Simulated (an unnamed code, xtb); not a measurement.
## Two isomers of C4H6ClF3O

Structure X: `OCC[C@](F)(Cl)C(F)F`, a singlet. Structure Y: `CO[C@H](CCl)C(F)(F)F`, a singlet. Both are isolated molecules in the gas phase, relaxed with B3LYP-D3(BJ)/def2-SVP, each in the lowest conformer that the search found.

Estimate E(Y) − E(X) at the level CCSD(T)/def2-SVP + ΔMP2/def2-TZVPP.

Calculated at CCSD(T)/def2-SVP + ΔMP2/def2-TZVPP: E(Y) − E(X) = −8.4 kJ/mol, so structure Y lies lower.

Level by level:

```csv
level,geometry,E(Y) − E(X) (kJ/mol),departure from the last row (kJ/mol),"job, with rough time for the two"
GFN2-xTB,GFN2-xTB,−17.4,−9.0,optimisation
HF/STO-3G,GFN2-xTB,−54.5,−46.0,"single point, 0.56 s"
r2SCAN-D4/def2-SVP,GFN2-xTB,−16.7,−8.2,"single point, 5.2 s"
B3LYP-D3(BJ)/def2-SVP,B3LYP-D3(BJ)/def2-SVP,−18.2,−9.7,"optimisation, 56 s"
HF/def2-SVP,B3LYP-D3(BJ)/def2-SVP,−30.2,−21.8,part of the CCSD(T) run
MP2/def2-SVP,B3LYP-D3(BJ)/def2-SVP,−13.0,−4.6,part of the CCSD(T) run
CCSD(T)/def2-SVP,B3LYP-D3(BJ)/def2-SVP,−16.4,−7.9,single point
CCSD(T)/def2-SVP + ΔMP2/def2-TZVPP,B3LYP-D3(BJ)/def2-SVP,−8.4,,"single point, 3.4 min"
```

As drawn, Y has 1 C–O, 1 C–H in place of 1 C–C, 1 O–H.

The levels shown agree on the order. The largest departure from CCSD(T)/def2-SVP + ΔMP2/def2-TZVPP is that of HF/STO-3G, 46.0 kJ/mol. The last row adds to CCSD(T) the change of the MP2 difference between the two basis sets, here +7.9 kJ/mol.

With thermal terms from frequencies at re-optimised GFN2-xTB minima (ideal gas, soft modes damped towards free rotors, one conformer each, 298.15 K, 1 atm): on the last row, ΔE + ΔZPE = −9.7, ΔH = −9.5, ΔG = −11.3 kJ/mol.

The correlated steps freeze 13 core orbitals. Codes used: unnamed code, xtb 6.7.1; the last row on 4 threads of Arm Neoverse V1 on a shared host.
